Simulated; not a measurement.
Starting geometry of a relaxation: Ga2H2Cl4, a force-field geometry drawn with each H bonded to one Ga (bonds 4 Cl–Ga, 1 Ga–Ga, 2 Ga–H), all coordinates scaled by 0.88.

```xyz
8

Ga     1.2111    -0.3669    -0.0059
Ga    -1.2188     0.3745     0.0064
H     -0.1514     1.2764    -0.0049
Cl     1.9671     0.0527     1.5979
Cl     1.9827     0.0417    -1.6057
H      0.1710    -1.2924    -0.0129
Cl    -1.9727    -0.0365     1.6121
Cl    -1.9889    -0.0495    -1.5869
```
Charge 0, spin multiplicity 1.

### Question
Describe the outcome of relaxing it with PBE0/def2-TZVP, restricted.

### Answer
After 9 energy evaluations the energy has fallen by 146.1 kcal/mol and both hydrogens move into symmetric bridging positions, giving Ga2(mu-H)2Cl4. Against the start: Newly counted as bonds: Ga1–H3 (2.13 → 1.76 Å), Ga2–H6 (2.17 → 1.76 Å). The end point (D2h): minimum.

Final geometry:
```xyz
8

Ga     1.2766    -0.0036    -0.0035
Ga    -1.2766     0.0036     0.0034
H      0.0032     1.2078    -0.0029
Cl     2.2717    -0.0017     1.8677
Cl     2.2614    -0.0107    -1.8801
H     -0.0032    -1.2078     0.0029
Cl    -2.2612     0.0107     1.8802
Cl    -2.2718     0.0017    -1.8677
```

Bonds are judged by distance (1.2 times the sum of covalent radii, 1.32 for bridging hydrogen, 1.5 where pieces are held stiffly; atoms across a flat four-ring of two O, N, S or halogen bridges, and doubly bridged s-block atoms, are not joined).
